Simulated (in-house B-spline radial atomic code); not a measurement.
Bk⁴⁺. Computed with a B-spline radial atomic code. Model: all-electron spherical atom, spin shells full or empty, radial basis limit, no spin-orbit coupling, Breit or QED, empty-state partial waves extrapolated as (l+1/2)^-4, RPA, G0W0 and static COHSEX of the highest shell as one setting changes (uncorrelated shells keep exact exchange).

Without the two-electron picture change, core correlation of heavy ions comes too large.

Given: element Bk; charge 4; filled core Rn; hamiltonian one-electron scalar X2C; mean-field start PBE0; highest l of empty states 9; nuclear rms radius 5.8153 fm; highest mean-field shell 5f up.

Shell: 5f 7 0 (electrons up and down).

| natural log step of frequency grid | RPA correlation energy (hartree) | G0W0 level (eV) | G0W0 minus most complete (meV) | RPA minus most complete (millihartree) | linearised minus solved G0W0 (meV) |
| --- | --- | --- | --- | --- | --- |
| 0.25 | -8.6353 | -57.501 | 0 | 0 | -24.9 |
| 0.4 | -8.6353 | -57.501 | 0 | 0 | -24.9 |
| 0.6 | -8.6353 | -57.501 | 0 | 0 | -24.9 |
| 0.9 | -8.6354 | -57.501 | -0.1 | -0.1 | -24.9 |
| 1.3 | -8.6367 | -57.5 | 1.1 | -1.4 | -24.8 |
| 1.8 | ? | ? | ? | ? | ? |
| 2.5 | ? | ? | ? | ? | ? |
| 3.5 | -8.75 | -57.527 | -26.3 | -114.7 | -30.6 |

Task: What follows for natural log step of frequency grid = 1.8?

Result: RPA correlation energy -8.609 hartree; G0W0 level -57.497 eV; G0W0 minus most complete 3.5 meV; RPA minus most complete 26.3 millihartree; linearised minus solved G0W0 -24.4 meV.

Task: What follows for natural log step of frequency grid = 2.5?

Result: RPA correlation energy -8.6756 hartree; G0W0 level -57.497 eV; G0W0 minus most complete 3.9 meV; RPA minus most complete -40.3 millihartree; linearised minus solved G0W0 -22.2 meV.

Run times: 8 timed runs behind this needed 3.8 to 17 s of wall time each (median 5.9 s), on one thread of Arm Neoverse V1. The hosts were shared with other jobs, which can slow a run.
